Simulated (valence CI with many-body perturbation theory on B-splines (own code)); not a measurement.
## Hs IV: one-electron terms

Method: valence CI with perturbative core correlation (CI+MBPT): five valence electrons over a frozen Dirac-Fock core [Rn] 5f14, radial functions for each j: 7 s, 7 p, 8 d, 6 f, 4 g, 1 h, with the one-electron correlation potential Σ1 (screened to all orders), the two-electron term Σ2, the three-electron term Σ3, Breit, model QED; selected single and double excitations, second order for the rest, scaled by the run's own slope (own B-spline code, finite nucleus).

No measured spectrum was set against this ion. As an estimate, terms of the open shell hold to 2 to 4 % of their energy, and close levels can change places; different configurations can be misplaced against each other by 1,000 to 8,000 cm⁻¹. Core correlation moves these levels by up to 7200 cm⁻¹, and in measured spectra 5 to 20 % of such shifts remained as error; rates that hang on mixing are uncertain with them. Among the levels kept, up to 1400 cm⁻¹ of a level comes from second order outside the variational space, and about a tenth of that is noise between levels of different J, which matters for small intervals. Only levels of the ground parity were solved; by the run's estimate the other parity begins above the list, which can be wrong where configurations are misplaced.

These are the spectroscopic orbitals of the CI (the correlating ones are not listed), shaped by the core and the other valence electrons. h is the expectation value of the core's Dirac-Fock operator, without the valence repulsion; Σ1 is computed up to l = 3 at one energy for each symmetry, that of its lowest orbital but kept below the first core excitation, so for empty shells it is not the orbital's own correlation shift; Breit and QED include the response of the core.

```tsv
Orbital	h (hartree)	Σ1 (cm⁻¹)	Breit (cm⁻¹)	QED (cm⁻¹)	⟨r⟩ (bohr)
7s1/2	-2.8929	-9979	354	396	2.443
8s1/2	-1.5457	-2073	97.6	105	4.897
9s1/2	-0.98201	-897	46.1	49.9	7.958
7p1/2	-2.4707	-7851	445	39.4	2.816
8p1/2	-1.3628	-1890	136	12.1	5.513
9p1/2	-0.88831	-882	67.0	6.2	8.751
7p3/2	-2.1659	-4486	113	34.0	3.281
8p3/2	-1.2377	-1277	39.4	11.9	6.113
9p3/2	-0.82642	-642	27.5	6.5	9.391
6d3/2	-3.2717	-13511	221	-149	1.782
7d3/2	-1.5786	-1763	48.9	-18.4	4.498
8d3/2	-0.98465	-746	24.0	-8.2	7.709
6d5/2	-3.1612	-11144	6.6	-94.1	1.873
7d5/2	-1.5403	-1598	13.4	-11.3	4.627
8d5/2	-0.96628	-690	8.3	-4.9	7.866
6f5/2	-1.589	-2722	-13.1	-8.4	4.127
7f5/2	-0.99708	-1332	-8.0	-5.3	7.451
6f7/2	-1.585	-2547	-22.3	-7.2	4.136
7f7/2	-0.99305	-1220	-13.6	-4.5	7.474
5g7/2	-0.97104		-0.3	-0.1	6.782
5g9/2	-0.97162		-0.3	-0.1	6.778
```

Among the shells of the start configuration 6d4 7s1, Σ1 is largest in size for 6d3/2, where it is 1.9 % of h.

Lowest root of each symmetry, sizes in configuration state functions:

```csv
J,Parity,Roots,Reference,Variational,Second order,Change by selected CI (cm⁻¹),Change by second order (cm⁻¹)
1/2,even,7,46,34231,2471661,-9954,-124
3/2,even,10,76,32117,4501021,-8916,-341
5/2,even,12,88,30414,6681517,-9127,-448
7/2,even,11,74,29487,7861343,-9054,-717
9/2,even,8,54,30690,6920723,-9889,-659
11/2,even,5,28,29585,7311008,-11364,-483
13/2,even,3,12,29615,5503338,-12260,-312
```

The calculation behind this took 12 min on one thread of Intel Xeon at 2.3 GHz. The host was shared with other jobs.
